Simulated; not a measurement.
Problem. Valence configurations of Hs3+ (all share [Rn]). All-electron calculation, scalar-relativistic Kohn-Sham, PBE, spin-polarised, spherical densities, point nucleus; open shells are filled with parallel spins first (spin-orbit coupling, left out, can overturn this in heavy ions). Program: a radial shooting solver on a logarithmic mesh with Libxc functionals. Order these by energy: 5f14 6d3 7s2; 5f13.5 6d5 7p0.5; 5f14 6d4 7s0.5 7p0.5; 5f14 6d4 7p1; 5f13.5 6d4 7s1 7p0.5; 5f13.5 6d4 7s1.5; 5f13 6d5 7s1; 5f14 6d4 7s1; 5f12 6d4 7s1 7p2; 5f14 6d3 7s1 7p1.

Solution. From the lowest, in eV above it: 5f14 6d4 7s1 0.000; 5f14 6d3 7s2 3.326; 5f14 6d4 7s0.5 7p0.5 6.065; 5f14 6d4 7p1 12.175; 5f14 6d3 7s1 7p1 13.286; 5f13.5 6d4 7s1.5 22.168; 5f13.5 6d5 7p0.5 25.641; 5f13.5 6d4 7s1 7p0.5 26.865; 5f13 6d5 7s1 41.055; 5f12 6d4 7s1 7p2 119.76. NIST lists [Rn] 5f14 6d4 7s1 as the ground configuration; this level of theory agrees among the configurations tried. The energies are those of spherical high-spin densities, not of single terms.

Time and hardware: 10 timed runs behind this took 0.53 to 0.57 s of wall time each (median 0.54 s), on one thread (processor not recorded).
